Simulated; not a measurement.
Consider the cleavage of the Si–Si bond: `C[SiH2][SiH2][SiH2]F` + `BN[SiH3]` → `BN([SiH3])[SiH2]C` + `F[SiH2][SiH3]`.

Computed with an electronic-structure code on PBE0-D4/def2-TZVP structures; ΔE is electronic, products minus reactants. CBS: MP2 limit from def2 TZ/QZ plus the TZ coupled-cluster correction, frozen cores. Functionals use def2-TZVPP. B3LYP here is the variant with VWN-RPA as its local correlation; programs differ in this. Each species was taken in one conformer, which may not be the lowest.

**Question.** Is it downhill or uphill in electronic energy at CCSD(T)/CBS, and by how much? (An estimate is asked.)

**Answer.** The calculation gave: Downhill: ΔE = -40.3 kJ/mol.

**Question.** What do these levels give: r2SCAN-D4, B3LYP-D4, PBE, B3LYP, HF/def2-TZVPP, MP2/def2-TZVPP, SCS-MP2/def2-TZVPP, CCSD/def2-TZVPP, HF/def2-QZVPP, SCS-MP2/def2-QZVPP, HF/CBS(def2), CCSD/CBS(def2)? (An estimate is asked.)

**Answer.** Computed: r2SCAN-D4 -31.2, B3LYP-D4 -36.1, PBE -15.9, B3LYP -32.4, HF/def2-TZVPP -50.9, MP2/def2-TZVPP -47.0, SCS-MP2/def2-TZVPP -48.9, CCSD/def2-TZVPP -41.9, HF/def2-QZVPP -53.0, SCS-MP2/def2-QZVPP -49.3, HF/CBS(def2) -53.3, CCSD/CBS(def2) -41.7 kJ/mol.

Largest T1 diagnostic among the species: 0.012.

From PBE to PBE0 (25 % exact exchange), in def2-TZVPP and without D4, ΔE moves by −6.4 kJ/mol. In def2-TZVPP, CCSD(T) changes the Hartree–Fock value by +10.4 kJ/mol (the triples alone add +1.3 kJ/mol) and MP2 changes it by +3.9 kJ/mol. The D4 term adds −3.7 kJ/mol with B3LYP and −1.8 kJ/mol with PBE0; it sums over pairs of atoms, weighted by their polarisabilities, and B3LYP, whose exchange is more repulsive, gets the larger term.

Wall-clock times of runs on species here (8 to 15 atoms): PBE0-D4/def2-TZVPP single point (4 runs), 1 to 3 s each on 2 to 4 threads, plus one NVIDIA H100 GPU for 2 of the runs; PBE0-D4/def2-TZVP vibrational analysis (3 runs), 32 to 90 s each on 2 to 4 threads, plus one NVIDIA H100 GPU for one of the runs. They ran on AMD EPYC 7R13 or Arm Neoverse V2 (where recorded). Some hosts and some GPUs were shared, so the times are rough. The program was a development build.
